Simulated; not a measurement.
Consider the ligand exchange at a Ge–S bond: `O[SiH2][S][GeH3]` + `CCN` → `CC[NH][GeH3]` + `O[SiH2]S`.

Computed with an electronic-structure code on PBE0-D4/def2-TZVP structures; ΔE is electronic, products minus reactants. CBS: MP2 limit from def2 TZ/QZ plus the TZ coupled-cluster correction, frozen cores. Functionals use def2-TZVPP. B3LYP here is the variant with VWN-RPA as its local correlation; programs differ in this. For Ge outer-core shells are correlated without core-valence functions, which leaves a few kJ/mol of doubt a bond. Scalar relativity is left out up to krypton. Each species was taken in one conformer, which may not be the lowest.

```tsv
level	ΔE (eV)
PBE-D4	0.55
B3LYP-D4	0.50
```

Problem. What does CCSD(T)/CBS give? (Best estimate.)

Solution. The program gave: +0.49 eV. The listed levels differ from it by 0.06, 0.01 eV.

Largest T1 diagnostic among the species: 0.012.

CCSD(T)/CBS has its own doubt, a few kJ/mol and more with outer-core shells, so smaller differences from it don't rank the levels.

Wall-clock times of runs on species here: PBE0-D4/def2-TZVP vibrational analysis (3 runs), 47 s to 1.9 min each. They ran on 2 threads of AMD EPYC 7571 or AMD EPYC 7R13 (where recorded), plus one NVIDIA H100 GPU for one of the runs. Some shared hosts and GPUs; development build.
